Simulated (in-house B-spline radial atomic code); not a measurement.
Whole-atom quantities along the 12-electron series, configuration [Ne] 3s2. Computed with a radial B-spline atomic code at the basis-set limit: non-relativistic Hartree-Fock, average of the configuration, point nuclei.

This level leaves out relativity, spin-orbit splitting included, which matters for heavy ions.

```csv
ion,Z,E/Z² (Eh),Σ<r²> (bohr²),n(0)/Z³ (bohr⁻³),Lamb diamagnetic shielding (ppm),repulsion over attraction
Os64+,76,-1.9758,0.13716,0.71881,5508.32,0.032234
Ir65+,77,-1.9775,0.13335,0.71907,5583.26,0.031825
Pt66+,78,-1.9791,0.1297,0.71933,5658.21,0.031426
Au67+,79,-1.9808,0.1262,0.71958,5733.16,0.031037
Hg68+,80,-1.9824,0.12283,0.71982,5808.11,0.030658
Tl69+,81,-1.9839,0.1196,0.72006,5883.05,0.030287
Pb70+,82,-1.9854,0.1165,0.72029,5958,0.029926
Bi71+,83,-1.9869,0.11351,0.72052,6032.95,0.029572
Po72+,84,-1.9883,0.11064,0.72074,6107.89,0.029228
```

(1) With what power of Z does the column «Σ<r²> (bohr²)» change over this range?

Answers

(1) A fit of the logarithm of its size against log Z from Z = 76 to 84 has slope -2.15. Unscreened non-relativistic hydrogenic orbitals would give -2.

Cost: 9 timed runs behind this took 0.02 to 0.07 s of wall time each (median 0.03 s), on one thread (processor not recorded).
